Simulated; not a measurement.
def2 core potentials replace the inner electrons of Sn.

## drum (HSn)5(phenylSn)O6(HCO2)6 (charge 0, multiplicity 1)

Computed with PBE0-D3(BJ)/def2-SVP // PBE-D3(BJ)/def2-SVP run with an electronic-structure code.

- HOMO: -7.47 eV
- dipole moment: 0.276 e·Å
- LUMO: -1.72 eV
- HOMO–LUMO gap: 5.74 eV
- total energy: -3104.0658 Ha

Bonds (Å): Sn1–O2 2.138, Sn1–O6 2.138, Sn1–O7 2.138, Sn1–Sn8 3.273, Sn1–Sn12 3.273, Sn1–O13 2.214, Sn1–O34 2.216, Sn1–C42 2.138, O2–Sn3 2.123, O2–Sn8 2.130, Sn3–O4 2.131, Sn3–Sn8 3.269, Sn3–O9 2.145, Sn3–Sn10 3.275, Sn3–O18 2.217, Sn3–O21 2.215, Sn3–H37 1.717, O4–Sn5 2.131, O4–Sn10 2.141, Sn5–O6 2.126, Sn5–Sn10 3.273, Sn5–O11 2.142, Sn5–Sn12 3.270, Sn5–O26 2.213, Sn5–O29 2.218, Sn5–H38 1.717, O6–Sn12 2.131, O7–Sn8 2.131, O7–Sn12 2.132, Sn8–O9 2.130, Sn8–O14 2.218, Sn8–O17 2.215, Sn8–H39 1.717, O9–Sn10 2.128, Sn10–O11 2.129, Sn10–O22 2.213, Sn10–O25 2.215, Sn10–H40 1.718, O11–Sn12 2.130, Sn12–O30 2.215, Sn12–O33 2.215, Sn12–H41 1.717, O13–C15 1.267, O14–C15 1.265, C15–H16 1.120, O17–C19 1.266, O18–C19 1.266, C19–H20 1.121, O21–C23 1.265, O22–C23 1.266, C23–H24 1.120, O25–C27 1.265, O26–C27 1.266, C27–H28 1.120, O29–C31 1.266, O30–C31 1.266, C31–H32 1.120, O33–C35 1.266, O34–C35 1.266, C35–H36 1.120, C42–C43 1.407, C42–C47 1.407, C43–C44 1.405, C43–H48 1.101, C44–C45 1.404, C44–H49 1.101, C45–C46 1.405, C45–H50 1.100, C46–C47 1.404, C46–H51 1.101, C47–H52 1.100. Angles (°): O2–Sn1–O6 107.0, O2–Sn1–O7 78.2, O2–Sn1–Sn8 39.8, O2–Sn1–Sn12 101.1, O2–Sn1–O13 84.5, O2–Sn1–O34 158.9, O2–Sn1–C42 98.3, O6–Sn1–O7 78.2, O6–Sn1–Sn8 101.1, O6–Sn1–Sn12 39.9, O6–Sn1–O13 160.3, O6–Sn1–O34 85.2, O6–Sn1–C42 97.4, O7–Sn1–Sn8 39.9, O7–Sn1–Sn12 39.9, O7–Sn1–O13 88.9, O7–Sn1–O34 88.0, O7–Sn1–C42 173.1, Sn8–Sn1–Sn12 73.3, Sn8–Sn1–O13 77.2, Sn8–Sn1–O34 122.0, Sn8–Sn1–C42 137.7, Sn12–Sn1–O13 123.3, Sn12–Sn1–O34 77.1, Sn12–Sn1–C42 136.7, O13–Sn1–O34 79.3, O13–Sn1–C42 96.7, O34–Sn1–C42 97.1, Sn1–O2–Sn3 130.3, Sn1–O2–Sn8 100.1, Sn3–O2–Sn8 100.5, O2–Sn3–O4 104.9, O2–Sn3–Sn8 39.8, O2–Sn3–O9 78.2, O2–Sn3–Sn10 100.3, O2–Sn3–O18 85.7, O2–Sn3–O21 159.6, O2–Sn3–H37 101.5, O4–Sn3–Sn8 100.0, O4–Sn3–O9 78.1, O4–Sn3–Sn10 40.1, O4–Sn3–O18 159.7, O4–Sn3–O21 86.2, O4–Sn3–H37 101.4, Sn8–Sn3–O9 39.9, Sn8–Sn3–Sn10 72.9, Sn8–Sn3–O18 77.0, Sn8–Sn3–O21 122.2, Sn8–Sn3–H37 139.9, O9–Sn3–Sn10 39.8, O9–Sn3–O18 87.6, O9–Sn3–O21 87.7, O9–Sn3–H37 179.3, Sn10–Sn3–O18 121.9, Sn10–Sn3–O21 77.0, Sn10–Sn3–H37 139.9, O18–Sn3–O21 78.9, O18–Sn3–H37 93.0, O21–Sn3–H37 92.7, Sn3–O4–Sn5 132.9, Sn3–O4–Sn10 100.1, Sn5–O4–Sn10 100.0, O4–Sn5–O6 105.1, O4–Sn5–Sn10 40.1, O4–Sn5–O11 78.1, O4–Sn5–Sn12 100.0, O4–Sn5–O26 86.3, O4–Sn5–O29 160.0, O4–Sn5–H38 101.4, O6–Sn5–Sn10 100.5, O6–Sn5–O11 78.2, O6–Sn5–Sn12 39.9, O6–Sn5–O26 159.5, O6–Sn5–O29 85.5, O6–Sn5–H38 101.2, Sn10–Sn5–O11 39.8, Sn10–Sn5–Sn12 73.0, Sn10–Sn5–O26 77.1, Sn10–Sn5–O29 122.1, Sn10–Sn5–H38 140.0, O11–Sn5–Sn12 39.9, O11–Sn5–O26 87.9, O11–Sn5–O29 87.7, O11–Sn5–H38 179.1, Sn12–Sn5–O26 122.3, Sn12–Sn5–O29 77.0, Sn12–Sn5–H38 139.6, O26–Sn5–O29 79.0, O26–Sn5–H38 92.9, O29–Sn5–H38 92.9, Sn1–O6–Sn5 130.1, Sn1–O6–Sn12 100.1, Sn5–O6–Sn12 100.4, Sn1–O7–Sn8 100.1, Sn1–O7–Sn12 100.1, Sn8–O7–Sn12 132.9, Sn1–Sn8–O2 40.0, Sn1–Sn8–Sn3 72.5, Sn1–Sn8–O7 40.0, Sn1–Sn8–O9 99.7, Sn1–Sn8–O14 76.9, Sn1–Sn8–O17 122.7, Sn1–Sn8–H39 139.7, O2–Sn8–Sn3 39.7, O2–Sn8–O7 78.5, O2–Sn8–O9 78.4, O2–Sn8–O14 87.0, O2–Sn8–O17 87.7, O2–Sn8–H39 179.7, Sn3–Sn8–O7 99.7, Sn3–Sn8–O9 40.3, Sn3–Sn8–O14 121.7, Sn3–Sn8–O17 77.3, Sn3–Sn8–H39 140.4, O7–Sn8–O9 104.2, O7–Sn8–O14 86.1, O7–Sn8–O17 160.5, O7–Sn8–H39 101.2, O9–Sn8–O14 159.9, O9–Sn8–O17 86.1, O9–Sn8–H39 101.6, O14–Sn8–O17 79.5, O14–Sn8–H39 93.0, O17–Sn8–H39 92.6, Sn3–O9–Sn8 99.8, Sn3–O9–Sn10 100.1, Sn8–O9–Sn10 132.1, Sn3–Sn10–O4 39.8, Sn3–Sn10–Sn5 73.3, Sn3–Sn10–O9 40.2, Sn3–Sn10–O11 100.6, Sn3–Sn10–O22 77.1, Sn3–Sn10–O25 122.2, Sn3–Sn10–H40 139.8, O4–Sn10–Sn5 39.9, O4–Sn10–O9 78.2, O4–Sn10–O11 78.2, O4–Sn10–O22 88.1, O4–Sn10–O25 88.0, O4–Sn10–H40 178.8, Sn5–Sn10–O9 100.6, Sn5–Sn10–O11 40.1, Sn5–Sn10–O22 122.2, Sn5–Sn10–O25 77.0, Sn5–Sn10–H40 139.6, O9–Sn10–O11 105.2, O9–Sn10–O22 86.1, O9–Sn10–O25 159.8, O9–Sn10–H40 101.1, O11–Sn10–O22 159.8, O11–Sn10–O25 86.0, O11–Sn10–H40 101.0, O22–Sn10–O25 78.7, O22–Sn10–H40 92.9, O25–Sn10–H40 92.8, Sn5–O11–Sn10 100.1, Sn5–O11–Sn12 99.9, Sn10–O11–Sn12 132.1, Sn1–Sn12–Sn5 72.4, Sn1–Sn12–O6 40.0, Sn1–Sn12–O7 40.0, Sn1–Sn12–O11 99.6, Sn1–Sn12–O30 122.6, Sn1–Sn12–O33 77.1, Sn1–Sn12–H41 139.7, Sn5–Sn12–O6 39.7, Sn5–Sn12–O7 99.7, Sn5–Sn12–O11 40.2, Sn5–Sn12–O30 77.3, Sn5–Sn12–O33 122.0, Sn5–Sn12–H41 140.2, O6–Sn12–O7 78.5, O6–Sn12–O11 78.4, O6–Sn12–O30 87.5, O6–Sn12–O33 87.3, O6–Sn12–H41 179.6, O7–Sn12–O11 104.1, O7–Sn12–O30 160.5, O7–Sn12–O33 86.1, O7–Sn12–H41 101.2, O11–Sn12–O30 86.1, O11–Sn12–O33 160.1, O11–Sn12–H41 101.5, O30–Sn12–O33 79.5, O30–Sn12–H41 92.8, O33–Sn12–H41 93.0, Sn1–O13–C15 127.9, Sn8–O14–C15 128.2, O13–C15–O14 129.2, O13–C15–H16 115.3, O14–C15–H16 115.5, Sn8–O17–C19 128.0, Sn3–O18–C19 128.3, O17–C19–O18 129.2, O17–C19–H20 115.4, O18–C19–H20 115.5, Sn3–O21–C23 128.4, Sn10–O22–C23 128.2, O21–C23–O22 129.1, O21–C23–H24 115.5, O22–C23–H24 115.4, Sn10–O25–C27 128.3, Sn5–O26–C27 128.2, O25–C27–O26 129.1, O25–C27–H28 115.5, O26–C27–H28 115.4, Sn5–O29–C31 128.3, Sn12–O30–C31 128.1, O29–C31–O30 129.2, O29–C31–H32 115.4, O30–C31–H32 115.4, Sn12–O33–C35 128.1, Sn1–O34–C35 128.2, O33–C35–O34 129.2, O33–C35–H36 115.4, O34–C35–H36 115.4, Sn1–C42–C43 119.3, Sn1–C42–C47 120.2, C43–C42–C47 120.4, C42–C43–C44 119.7, C42–C43–H48 120.1, C44–C43–H48 120.3, C43–C44–C45 120.1, C43–C44–H49 119.8, C45–C44–H49 120.1, C44–C45–C46 120.1, C44–C45–H50 119.9, C46–C45–H50 119.9, C45–C46–C47 120.1, C45–C46–H51 120.0, C47–C46–H51 119.8, C42–C47–C46 119.6, C42–C47–H52 120.4, C46–C47–H52 120.0.
